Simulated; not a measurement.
A relaxation, step by step

CH$_{8}$N$_{2}$Si, closed shell, PBE0-D4/def2-TZVP. Settings:

```yaml
hamiltonian: {xc: pbe0, dispersion: d4}
relax: {f_tol: 0.005, max_steps: 200}
```

Start, a step off a saddle point along its unstable mode:

```tsv
atom	x (Å)	y (Å)	z (Å)
Si1	0.0150	0.7603	0.7593
N2	1.5799	-0.3766	0.9118
N3	-0.4097	-0.1623	-0.4824
C4	-1.4377	-0.2763	-1.4355
H5	1.2284	-0.8260	0.1828
H6	0.6350	2.1320	0.6720
H7	-0.5693	0.6916	2.1474
H8	1.6540	-0.9902	1.7173
H9	2.4844	0.0260	0.6888
H10	-1.4137	0.5301	-2.1792
H11	-1.3287	-1.2164	-1.9939
H12	-2.4376	-0.2919	-0.9885
```

```csv
step,energy less the last (meV),largest force component (eV/Å)
1,409.1,4.913
2,31.8,0.821
3 (rejected trial),64.5,0.697
4,4.3,0.130
5,2.3,0.133
6,0.8,0.074
7,0.4,0.033
8,0.2,0.032
9,0.1,0.011
10,0.0,0.007
11,0.0,0.006
12,0.0,0.008
13,0.0,0.003
```

Step 11, positions (Å) and forces (eV/Å):

```
atom       x       y       z      Fx      Fy      Fz
 Si1   0.057   0.707   0.691  -0.006   0.006  -0.003
  N2   1.637  -0.366   0.997  -0.004  -0.001   0.002
  N3  -0.464  -0.167  -0.544   0.003  -0.006  -0.002
  C4  -1.532  -0.252  -1.478  -0.001   0.001   0.000
  H5   1.445  -1.009   0.218  -0.001   0.000  -0.002
  H6   0.722   2.053   0.583   0.003  -0.002   0.001
  H7  -0.514   0.670   2.084   0.002  -0.002   0.002
  H8   1.654  -0.871   1.877   0.001   0.002   0.000
  H9   2.524   0.108   0.860   0.000   0.001   0.000
 H10  -1.615   0.628  -2.135   0.000  -0.002   0.002
 H11  -1.395  -1.115  -2.145  -0.001   0.003   0.002
 H12  -2.520  -0.385  -1.009   0.003   0.000  -0.001
```

Last step (13):

| atom | x (Å) | y (Å) | z (Å) |
| --- | --- | --- | --- |
| Si1 | 0.0571 | 0.7066 | 0.6911 |
| N2 | 1.6358 | -0.3664 | 0.9970 |
| N3 | -0.4630 | -0.1679 | -0.5441 |
| C4 | -1.5312 | -0.2521 | -1.4778 |
| H5 | 1.4426 | -1.0107 | 0.2204 |
| H6 | 0.7231 | 2.0526 | 0.5826 |
| H7 | -0.5137 | 0.6701 | 2.0840 |
| H8 | 1.6556 | -0.8689 | 1.8790 |
| H9 | 2.5225 | 0.1080 | 0.8568 |
| H10 | -1.6161 | 0.6294 | -2.1327 |
| H11 | -1.3939 | -1.1126 | -2.1470 |
| H12 | -2.5188 | -0.3879 | -1.0094 |

The run took about 32 s on 4 CPU threads of an Arm Neoverse V2 (shared host).
